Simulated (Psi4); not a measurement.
The Psi4 input for the methylaminyl radical, with its N–H bond stretched far past the equilibrium length:
```
memory 2 GB

molecule mol {
0 2
  C     0.050903    0.606579    0.040885
  N     0.002142   -0.786418    0.062737
  H    -0.956248    1.058042    0.013970
  H    -0.790568   -1.365617   -1.240302
  H     0.585541    0.964132    0.922197
  H     0.543592    0.991691   -0.868973
}

set basis 6-31g
set reference uks

energy('b3lyp')
print_variables()
```

Question: Give the <S^2> at the level B3LYP/6-31G run with Psi4.

Answer: 0.832

Question: What number of basis functions does B3LYP/6-31G give?

Answer: 26

Question: What nuclear repulsion energy does B3LYP/6-31G give?

Answer: 34.9642 Eh

The <S^2> belongs to the state on which the SCF converged, which isn't shown to be the lowest. The nuclear repulsion energy depends only on the geometry, and the number of basis functions only on the atoms and the basis set.
